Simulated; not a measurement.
Program: an electronic-structure code.

Input:

```yaml
crystal:
  periodic: [false, false, false]
  atoms:
    - { symbol: B, position_ang: [0.030238, -0.16865, 0.063162] }
    - { symbol: "N", position_ang: [0.056604, -0.225834, 1.49672] }
    - { symbol: H, position_ang: [-0.764063, -0.423909, 2.069743] }
    - { symbol: H, position_ang: [0.930951, -0.337071, 2.007657] }
    - { symbol: C, position_ang: [1.397405, -0.112836, -0.749473] }
    - { symbol: H, position_ang: [1.780117, -1.140073, -0.936127] }
    - { symbol: H, position_ang: [1.288942, 0.37498, -1.739874] }
    - { symbol: H, position_ang: [2.193319, 0.42905, -0.197972] }
    - { symbol: "N", position_ang: [-1.219228, -0.130449, -0.623824] }
    - { symbol: H, position_ang: [-2.126631, -0.243322, -0.172084] }
    - { symbol: H, position_ang: [-1.275899, -0.110232, -1.640012] }
    - { symbol: S, position_ang: [-1.380416, 3.03212, 1.350183] }
    - { symbol: H, position_ang: [-1.673157, 2.397736, 0.179911] }
    - { symbol: H, position_ang: [-0.591282, 1.968588, 1.70309] }
basis:
  gaussian: { orbitals: def2-SVP }
hamiltonian:
  xc: pbe
neb:
  order_check: false
  images: 4
  f_tol: 0.03
  max_iterations: 8
  climbing: false
  final_atoms:
    - { symbol: B, position_ang: [-0.42819683, 0.661755, -0.80991726] }
    - { symbol: "N", position_ang: [0.59477808, -0.02131706, 2.66902614] }
    - { symbol: H, position_ang: [-0.07688435, -0.41698579, 3.34259915] }
    - { symbol: H, position_ang: [1.31108194, 0.43469957, 3.25293376] }
    - { symbol: C, position_ang: [1.02689777, 0.04854112, -0.79942143] }
    - { symbol: H, position_ang: [1.13823516, -0.8090968, -1.4945806] }
    - { symbol: H, position_ang: [1.80338349, 0.79938381, -1.05402403] }
    - { symbol: H, position_ang: [1.24659126, -0.30707864, 0.23344241] }
    - { symbol: "N", position_ang: [-1.51844534, 0.01322397, -1.42287511] }
    - { symbol: H, position_ang: [-1.40481383, -0.87899039, -1.90576574] }
    - { symbol: H, position_ang: [-2.47785845, 0.35863043, -1.42929277] }
    - { symbol: S, position_ang: [-0.65217137, 2.27562367, 0.0703041] }
    - { symbol: H, position_ang: [-2.00484527, 2.39133221, -0.0603568] }
  initial_path: idpp
```

Run as:

```bash
$ dft run input.yaml --threads 4 --pin off --max-ram 5120MiB --backend cpu --events-out ev --progress --plain --runs-dir out
```

Problem. Does this input run?

Solution. The input was rejected before any iteration.

```
Error: invalid value for `neb.final_atoms`: lists 13 atoms but crystal.atoms has 14 — the final endpoint must contain the same atoms in the same order
```

The PBE/def2-SVP path search behind this (14 atoms in its input) lasted 0.02 s of wall time on 4 threads of Intel Xeon 6975P-C (Granite Rapids). The host was shared with other jobs. The program was a development build.
